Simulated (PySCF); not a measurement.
B3LYP has the VWN-RPA correlation part, as in Gaussian. 

Computed with PySCF 2.14.0 with B3LYP-D3(BJ)/def2-TZVP.

```python
import json, numpy as np
from pyscf import gto, dft
from fastk import lowrank_exchange
atoms = """
F      1.451064    -0.252519    -0.113160
Si    -0.056228     0.009617     0.390798
H     -0.907949    -1.088097    -0.139346
H     -0.486888     1.331000    -0.138293
"""
def scf(charge, spin, dm0=None):
    mol = gto.M(atom=atoms, basis='def2-tzvp', ecp={}, charge=charge, spin=spin, verbose=4, max_memory=3780)
    mf = dft.KS(mol, xc='b3lyp').density_fit(auxbasis="def2-universal-jkfit")
    mf.disp = 'd3bj'
    mf.grids.level = 3
    mf.conv_tol = 1e-8
    mf.max_cycle = 60
    mf.kernel(dm0)
    if not mf.converged:
        mf = mf.newton().run(mf.mo_coeff, mf.mo_occ).undo_soscf()
    return mf
mf = scf(0, 1)
lowrank_exchange(mf)  # same exchange matrices as the stock routine, built faster for response steps
mo, _, stable, _ = mf.stability(return_status=True)
if not stable:
    mf.kernel(mf.make_rdm1(mo, mf.mo_occ))
e, occ = np.ravel(mf.mo_energy), np.ravel(mf.mo_occ)
ev = 27.211386245988
occupied, empty = np.sort(e[occ > 0]) * ev, np.sort(e[occ == 0]) * ev
print("highest occupied levels (eV):", np.round(occupied[-6:], 3))
print("lowest empty levels (eV):", np.round(empty[:6], 3))
res = dict(converged=bool(mf.converged), energy=mf.e_tot, dispersion=float(mf.get_dispersion()) if mf.do_disp() else 0.0, nlc=bool(mf.do_nlc()), nao=mf.mol.nao, cycles=mf.cycles,
           occupied=occupied[-8:].tolist(), empty=empty[:8].tolist(), dipole=mf.dip_moment().tolist(), s2=float(mf.spin_square()[0]),
           mulliken=mf.mulliken_pop(verbose=3)[1].tolist(), meta_lowdin=mf.mulliken_meta(verbose=3)[1].tolist())
res["spin_pop"] = mf.mulliken_spin_pop(verbose=3)[1].tolist()
json.dump(res, open("result.json", "w"))
```

Output (fastk is a local helper that only speeds up exchange builds; the second block of atomic charges is the meta-Löwdin one):

```
nuclear repulsion = 55.3788288165399
number of shells = 32
number of NR pGTOs = 125
number of NR cGTOs = 80
basis = def2-tzvp
ecp = {}

******** <class 'pyscf.df.df_jk.DFUKS'> ********
method = DFUKS
initial guess = minao
damping factor = 0
level_shift factor = 0
DIIS = <class 'pyscf.scf.diis.CDIIS'>
diis_start_cycle = 1
diis_space = 8
diis_damp = 0
SCF conv_tol = 1e-08
SCF conv_tol_grad = None
SCF max_cycles = 60
direct_scf = False
number electrons alpha = 13  beta = 12
XC library pyscf.dft.libxc version 7.1.2
    S. Lehtola, C. Steigemann, M. J. T. Oliveira, and M. A. L. Marques,  SoftwareX 7, 1–5 (2018)
XC functionals = b3lyp
    P. J. Stephens, F. J. Devlin, C. F. Chabalowski, and M. J. Frisch,  J. Phys. Chem. 98, 11623 (1994)
radial grids:
    Treutler-Ahlrichs [JCP 102, 346 (1995); DOI:10.1063/1.469408] (M4) radial grids

becke partition: Becke, JCP 88, 2547 (1988); DOI:10.1063/1.454033
grids dens level: 3
symmetrized grids: False
small_rho_cutoff = 0
tot grids = 53064
******** <class 'pyscf.df.df.DF'> ********
auxbasis = def2-universal-jkfit
Calc dispersion correction with DFTD3.
Parameters: xc=b3lyp, version=d3bj, atm=False
init E= -390.55249868663
  alpha nocc = 13  HOMO = -0.171317035457506  LUMO = -0.0365911290333898
  beta  nocc = 12  HOMO = -0.361823295478025  LUMO = -0.17131703545752

WARN: HOMO -0.171317035457506 >= LUMO -0.17131703545752

cycle= 1 E= -390.561395576571  delta_E= -0.0089  |g|= 0.407  |ddm|= 1.11
  alpha nocc = 13  HOMO = -0.222833191388801  LUMO = -0.00756137725874595
  beta  nocc = 12  HOMO = -0.282036618887516  LUMO = -0.125581715648394
  HOMO = -0.222833191389  LUMO = -0.125581715648  gap/eV = 2.64635
cycle= 2 E= -390.418509343385  delta_E= 0.143  |g|= 0.801  |ddm|= 0.539
  alpha nocc = 13  HOMO = -0.232271947917589  LUMO = -0.00862818932181852
  beta  nocc = 12  HOMO = -0.34947855411513  LUMO = -0.120181174378736
  HOMO = -0.232271947918  LUMO = -0.120181174379  gap/eV = 3.05015
cycle= 3 E= -390.615798327763  delta_E= -0.197  |g|= 0.0263  |ddm|= 0.35
  alpha nocc = 13  HOMO = -0.228789342508506  LUMO = -0.00514511575183008
  beta  nocc = 12  HOMO = -0.35024878753179  LUMO = -0.111154664386355
  HOMO = -0.228789342509  LUMO = -0.111154664386  gap/eV = 3.20100
cycle= 4 E= -390.616093687333  delta_E= -0.000295  |g|= 0.0112  |ddm|= 0.0328
  alpha nocc = 13  HOMO = -0.231412839824955  LUMO = -0.00598958691596607
  beta  nocc = 12  HOMO = -0.350730146615909  LUMO = -0.11167896706084
  HOMO = -0.231412839825  LUMO = -0.111678967061  gap/eV = 3.25812
cycle= 5 E= -390.616143437026  delta_E= -4.97e-05  |g|= 0.00114  |ddm|= 0.0136
  alpha nocc = 13  HOMO = -0.231229551269294  LUMO = -0.00572402772601777
  beta  nocc = 12  HOMO = -0.350321650549006  LUMO = -0.110923922722115
  HOMO = -0.231229551269  LUMO = -0.110923922722  gap/eV = 3.27368
cycle= 6 E= -390.616144977033  delta_E= -1.54e-06  |g|= 0.000423  |ddm|= 0.0023
  alpha nocc = 13  HOMO = -0.231320067954719  LUMO = -0.00576796788095635
  beta  nocc = 12  HOMO = -0.350439535432152  LUMO = -0.110924845271988
  HOMO = -0.231320067955  LUMO = -0.110924845272  gap/eV = 3.27612
cycle= 7 E= -390.616145088119  delta_E= -1.11e-07  |g|= 6.88e-05  |ddm|= 0.000544
  alpha nocc = 13  HOMO = -0.231321027445652  LUMO = -0.00575574118764877
  beta  nocc = 12  HOMO = -0.35042572854757  LUMO = -0.110914762430404
  HOMO = -0.231321027446  LUMO = -0.11091476243  gap/eV = 3.27642
cycle= 8 E= -390.616145092289  delta_E= -4.17e-09  |g|= 1.79e-05  |ddm|= 0.000102
  alpha nocc = 13  HOMO = -0.231318672766207  LUMO = -0.00575591072101389
  beta  nocc = 12  HOMO = -0.350429570954226  LUMO = -0.110913383541501
  HOMO = -0.231318672766  LUMO = -0.110913383542  gap/eV = 3.27639
Extra cycle  E= -390.616145092491  delta_E= -2.02e-10  |g|= 1.81e-05  |ddm|= 2.46e-05
converged SCF energy = -390.616145092491  <S^2> = 0.75147865  2S+1 = 2.0014781
uhf_internal: lowest eigs of H = [0.31438975 0.35552404 0.44201567]
<class 'pyscf.df.df_jk.DFUKS'> wavefunction is stable in the internal stability analysis
highest occupied levels (eV): [-12.305 -12.171 -11.852  -9.791  -9.536  -6.295]
lowest empty levels (eV): [-3.018 -0.448 -0.157  1.247  1.309  1.528]
Calc dispersion correction with DFTD3.
Parameters: xc=b3lyp, version=d3bj, atm=False
Dipole moment(X, Y, Z, Debye): -1.18011,  0.20523,  0.40122
 ** Mulliken atomic charges   ( Nelec_alpha | Nelec_beta ) **
charge of  0F =     -0.30816  (     4.67356      4.63460 )
charge of  1Si =      0.38851  (     7.22835      6.38313 )
charge of  2H =     -0.04017  (     0.54904      0.49113 )
charge of  3H =     -0.04018  (     0.54904      0.49114 )
 ** Mulliken pop alpha/beta on meta-lowdin orthogonal AOs **
 ** Mulliken atomic charges   ( Nelec_alpha | Nelec_beta ) **
charge of  0F =     -0.49260  (     4.77528      4.71733 )
charge of  1Si =      0.68777  (     7.08944      6.22280 )
charge of  2H =     -0.09758  (     0.56764      0.52994 )
charge of  3H =     -0.09758  (     0.56764      0.52994 )
 ** Mulliken Spin Density (per atom)  **
spin density of  0 F =      0.03896
spin density of  1 Si =      0.84522
spin density of  2 H =      0.05791
spin density of  3 H =      0.05791
```

Cost: very roughly 40 core-seconds.
